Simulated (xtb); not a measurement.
C5H15SSi2, charge +1, singlet, geometry from GFN2-xTB (a state made from the parent by changing its charge); GFN2-xTB run with xtb.

Input for xtb:
```
$ xtb mol.xyz --gfn 2 --chrg 1 --json

# file mol.xyz
23

C      1.85306372     2.04858704    -0.15188527
Si     1.93452266     0.18613151     0.13532431
C      3.64552364    -0.55117050     0.37981214
S      0.34185091    -1.10584780     0.18837470
Si    -1.79152000    -0.07961874    -0.13477463
C     -1.57360711     0.82085730    -1.79214719
C     -2.84966398    -1.64538971    -0.16182313
C     -1.94541281     1.01935423     1.40518948
H      0.86941540     2.46308422     0.05697821
H      2.57346791     2.57042461     0.47629772
H      2.09902086     2.28861105    -1.18517101
H      4.30855435    -0.28987968    -0.44350969
H      4.10376620    -0.18207332     1.29601523
H      3.60216298    -1.63676197     0.44441097
H     -1.17590050     0.15670398    -2.55583275
H     -0.91455255     1.68281394    -1.72558414
H     -2.53434163     1.18049477    -2.14964821
H     -2.74496372    -2.21023455     0.76210557
H     -3.90357982    -1.41055740    -0.28521230
H     -2.56258832    -2.30447170    -0.97845242
H     -2.94907270     1.42908609     1.47516106
H     -1.76610770     0.45127496     2.31498732
H     -1.25635316     1.86044125     1.40088767
```

Write the output that xtb gives for this input, abridged.


```
   ID    Z sym.   atoms
    1    6 C      1, 3, 6-8
    2   14 Si     2, 5
    3   16 S      4
    4    1 H      9-23

           -------------------------------------------------
          |                Calculation Setup                |
           -------------------------------------------------

           -------------------------------------------------
          |                 G F N 2 - x T B                 |
           -------------------------------------------------

          ...................................................
          :                      SETUP                      :
          :.................................................:
          :  # basis functions                  65          :
          :  # atomic orbitals                  62          :
          :  # shells                           34          :
          :  # electrons                        48          :
          :  max. iterations                   250          :
          :  Hamiltonian                  GFN2-xTB          :
          :  restarted?                      false          :
          :  GBSA solvation                  false          :
          :  PC potential                    false          :
          :  electronic temp.          300.0000000     K    :
          :  accuracy                    1.0000000          :
          :  -> integral cutoff          0.2500000E+02      :
          :  -> integral neglect         0.1000000E-07      :
          :  -> SCF convergence          0.1000000E-05 Eh   :
          :  -> wf. convergence          0.1000000E-03 e    :
          :  Broyden damping             0.4000000          :
          :  net charge                          1          :
          :  unpaired electrons                  0          :
          ...................................................

 iter      E             dE          RMSdq      gap      omega  full diag
   1    -24.7479641 -0.247480E+02  0.548E+00    4.60       0.0  T
   2    -24.9280815 -0.180117E+00  0.577E+00    2.50       1.0  T
   3    -25.0094297 -0.813482E-01  0.404E+00    3.07       1.0  T
   4    -24.8045449  0.204885E+00  0.375E+00    2.04       1.0  T
   5    -25.0014736 -0.196929E+00  0.136E+00    2.92       1.0  T
   6    -25.0140393 -0.125658E-01  0.772E-01    3.08       1.0  T
   7    -25.0147226 -0.683272E-03  0.371E-01    3.19       1.0  T
   8    -25.0147994 -0.768234E-04  0.193E-01    3.18       1.0  T
   9    -25.0148968 -0.973326E-04  0.128E-01    3.16       1.0  T
  10    -25.0149373 -0.404917E-04  0.865E-02    3.19       1.0  T
  11    -25.0149477 -0.104021E-04  0.485E-02    3.19       1.0  T
  12    -25.0149523 -0.464852E-05  0.139E-02    3.20       1.5  T
  13    -25.0149524 -0.850987E-07  0.723E-03    3.20       2.9  T
  14    -25.0149524  0.360671E-07  0.478E-03    3.20       4.4  T
  15    -25.0149524 -0.609773E-07  0.192E-03    3.20      10.9  T
  16    -25.0149524 -0.537065E-08  0.709E-04    3.20      29.4  T
  17    -25.0149524 -0.223537E-08  0.161E-04    3.20     129.2  T

   *** convergence criteria satisfied after 17 iterations ***

         :::::::::::::::::::::::::::::::::::::::::::::::::::::
         ::                     SUMMARY                     ::
         :::::::::::::::::::::::::::::::::::::::::::::::::::::
         :: total energy             -24.675034645991 Eh    ::
         :: gradient norm              0.000045950261 Eh/a0 ::
         :: HOMO-LUMO gap              3.201258005123 eV    ::
         ::.................................................::
         :: SCC energy               -25.014807396465 Eh    ::
         :: -> isotropic ES            0.106279305724 Eh    ::
         :: -> anisotropic ES         -0.010675658333 Eh    ::
         :: -> anisotropic XC          0.002736643174 Eh    ::
         :: -> dispersion             -0.017245873974 Eh    ::
         :: repulsion energy           0.339772750475 Eh    ::
         :: add. restraining           0.000000000000 Eh    ::
[...]
     6   6 C        3.650    -0.219    25.229     7.215
     7   6 C        3.651    -0.215    25.142     7.202
     8   6 C        3.650    -0.217    25.193     7.210
     9   1 H        0.925     0.078     1.996     2.209
    10   1 H        0.925     0.091     1.871     2.139
    11   1 H        0.925     0.085     1.931     2.173
    12   1 H        0.925     0.089     1.887     2.148
    13   1 H        0.925     0.088     1.897     2.154
    14   1 H        0.925     0.094     1.840     2.121
    15   1 H        0.925     0.078     1.996     2.210
    16   1 H        0.925     0.070     2.084     2.258
    17   1 H        0.925     0.075     2.031     2.229
    18   1 H        0.925     0.092     1.862     2.134
    19   1 H        0.925     0.080     1.979     2.200
    20   1 H        0.925     0.091     1.868     2.137
    21   1 H        0.925     0.075     2.030     2.228
    22   1 H        0.925     0.081     1.969     2.194
    23   1 H        0.925     0.068     2.111     2.272

 Mol. C6AA /au·bohr⁶  :       6537.628779
 Mol. C8AA /au·bohr⁸  :     235742.168732
 Mol. α(0) /au        :        138.263562

Wiberg/Mayer (AO) data.
largest (>0.10) Wiberg bond orders for each atom

 ---------------------------------------------------------------------------
     #   Z sym  total        # sym  WBO       # sym  WBO       # sym  WBO
 ---------------------------------------------------------------------------
     1   6 C    3.989 --     9 H    0.966    11 H    0.963    10 H    0.962
                             2 Si   0.948
     2  14 Si   3.713 --     4 S    1.584     3 C    0.967     1 C    0.948
     3   6 C    3.977 --     2 Si   0.967    14 H    0.963    13 H    0.961
                            12 H    0.960
     4  16 S    2.298 --     2 Si   1.584     5 Si   0.447
     5  14 Si   3.513 --     7 C    0.961     8 C    0.936     6 C    0.934
                             4 S    0.447
     6   6 C    3.987 --    17 H    0.976    15 H    0.969    16 H    0.968
                             5 Si   0.934
     7   6 C    3.987 --    19 H    0.971    20 H    0.961    18 H    0.961
                             5 Si   0.961
     8   6 C    3.987 --    21 H    0.976    23 H    0.968    22 H    0.968
                             5 Si   0.936
     9   1 H    0.994 --     1 C    0.966
    10   1 H    0.992 --     1 C    0.962
    11   1 H    0.993 --     1 C    0.963
    12   1 H    0.991 --     3 C    0.960
    13   1 H    0.992 --     3 C    0.961
    14   1 H    0.991 --     3 C    0.963
    15   1 H    0.994 --     6 C    0.969
    16   1 H    0.995 --     6 C    0.968
    17   1 H    0.994 --     6 C    0.976
    18   1 H    0.992 --     7 C    0.961
    19   1 H    0.993 --     7 C    0.971
    20   1 H    0.992 --     7 C    0.961
    21   1 H    0.994 --     8 C    0.976
    22   1 H    0.993 --     8 C    0.968
    23   1 H    0.995 --     8 C    0.968
 ---------------------------------------------------------------------------

Topologies differ in total number of bonds
Writing topology from bond orders to xtbtopo.mol

molecular dipole:
                 x           y           z       tot (Debye)
 q only:        0.356       0.767      -0.089
   full:        1.047       1.170      -0.089       3.998
molecular quadrupole (traceless):
                xx          xy          yy          xz          yz          zz
 q only:       20.241       4.327      -9.386       2.013       0.161     -10.855
  q+dip:       22.243       6.204     -10.486       1.982       0.316     -11.757
   full:       22.820       4.410     -12.168       2.173       0.531     -10.652

           -------------------------------------------------
          | TOTAL ENERGY              -24.675034645991 Eh   |
          | GRADIENT NORM               0.000045950261 Eh/α |
          | HOMO-LUMO GAP               3.201258005123 eV   |
           -------------------------------------------------

normal termination of xtb
```
